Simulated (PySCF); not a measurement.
## How the electrostatic solvation energy scales with the dielectric constant

System: C$_{2}$H$_{6}$Cl$_{2}$OSi (SMILES CO[Si](C)(Cl)Cl), singlet, geometry from GFN2-xTB. Level: M062X/6-31G in PySCF. Sums are taken with unrounded values, so a last digit can differ.

IEF-PCM at a fixed geometry gives E(solvent) - E(gas) = -6.31 kcal/mol in water (ε = 78.3553). Other solvents: methanol (ε = 32.613), dichloromethane (ε = 8.93).

### Question
Estimate the other solvents by scaling with f(ε) = (ε - 1)/(2ε + 1) (Onsager, for a dipole).

### Answer
f = 0.4905 for water; each estimate is -6.31 × f(ε)/0.4905.
| solvent | f(ε) | estimate (kcal/mol) | IEF-PCM run (kcal/mol) |
|---|---|---|---|
| methanol | 0.4774 | -6.14 | -6.12 |
| dichloromethane | 0.4205 | -5.41 | -5.31 |
The scaling leaves out higher multipoles, the cavity's shape and the solute's polarisation. Cavity and dispersion terms are in neither column.
